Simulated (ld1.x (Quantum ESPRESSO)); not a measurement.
**dysprosium: TM pseudisation with revPBE, fully relativistic reference atom.**

ld1.x (Quantum ESPRESSO) 7.5 was run on this input:

```
&input
   title='Dy', zed=66., rel=2, dft='REVPBE', iswitch=3,
   config='[Xe] 4f10 5d0 6s2 6p0', rel_dist='average',
   nld=7, rlderiv=3.35, eminld=-6.0, emaxld=5.0, deld=0.02
 /
 &inputp
   pseudotype=2, tm=.true., lloc=2,
   nlcc=.false.,
   file_pseudopw='Dy.UPF', file_wfcaegen='ae.wfc', file_wfcncgen='nc.wfc', file_beta='beta', file_chi='chi'
 /
4
5S  1  0   2.00   0.00  1.45  1.45  0.0
5P  2  1   6.00   0.00  2.30  2.30  0.0
4F  4  3  10.00   0.00  1.35  1.35  0.0
5D  3  2   0.00   0.00  3.10  3.10  0.0
 &test
   configts(1)='4f10 5s2 5p6 5d0 6s2 6p0'
 /
```

Command:

```bash
ld1.x < Dy.in > Dy.out
```

Output (shortened: banner, matrices, multipoles, cross overlaps and the repeated all-electron block are left out):

```
[... start of the log left out ...]

      Wfc   4F  rcut= 1.364  Using Troullier-Martins method

      Wfc   4F  rcut= 1.364  Using Troullier-Martins method

       Warning: n=2, l=0 expected 1 nodes, found 2
       Setting wfc to zero for this iteration
       (This warning will only be printed once per wavefunction)

     ------------------- End of pseudopotential generation -------------------

 classical turning point too close to mesh           4           3           3
 classical turning point too close to mesh           4           3          -4
 classical turning point too close to mesh           5           2           2
 classical turning point too close to mesh           5           2          -3
 classical turning point too close to mesh           6           1          -2
     Computing logarithmic derivative in   3.33381

       Warning: n=1, l=0 expected 0 nodes, found 2
       Setting wfc to zero for this iteration
       (This warning will only be printed once per wavefunction)

       Warning: n=2, l=1 expected 0 nodes, found 1
       Setting wfc to zero for this iteration
       (This warning will only be printed once per wavefunction)

       Warning: n=4, l=3 expected 0 nodes, found 1
       Setting wfc to zero for this iteration
       (This warning will only be printed once per wavefunction)

 %%%%%%%%%%%%%%%%%%%%%%%%%%%%%%%%%%%%%%%%%%%%%%%%%%%%%%%%%%%%%%%%%%%%%%%%%%%%%%
     Error in routine run_pseudo (1):
     Errors in PS-KS equation
 %%%%%%%%%%%%%%%%%%%%%%%%%%%%%%%%%%%%%%%%%%%%%%%%%%%%%%%%%%%%%%%%%%%%%%%%%%%%%%

     stopping ...
```

The run stopped because the pseudo-atom solver did not find the valence states with the expected number of nodes, which is the usual sign of a ghost state.

The run took about 0.73 s on one core of a shared server CPU.
